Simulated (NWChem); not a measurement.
|  | SMILES | formula | geometry optimised at |
|---|---|---|---|
| A | [OH2]->[AuH] | AuH3O | PBE-D3(BJ)/def2-SVP |
| B | [SiH3][O][Zn][Br] | ZnSiH3OBr | PBE0/def2-SVP |
| C | F[SiH](Cl)Cl | SiHCl2F | PBE0/def2-SVP |
| D | [BeH][O][SiH3] | BeSiH4O | B3LYP/6-31G* (spherical d) |

Task: Rank by dipole moment, lowest first, as NWChem gives it at B3LYP/def2-SVP; def2 core potentials past Kr. Flexible species stand in one conformer each, which need not be the lowest.

Result: B (0.21 D), D (0.65 D), C (1.15 D), A (4.92 D)
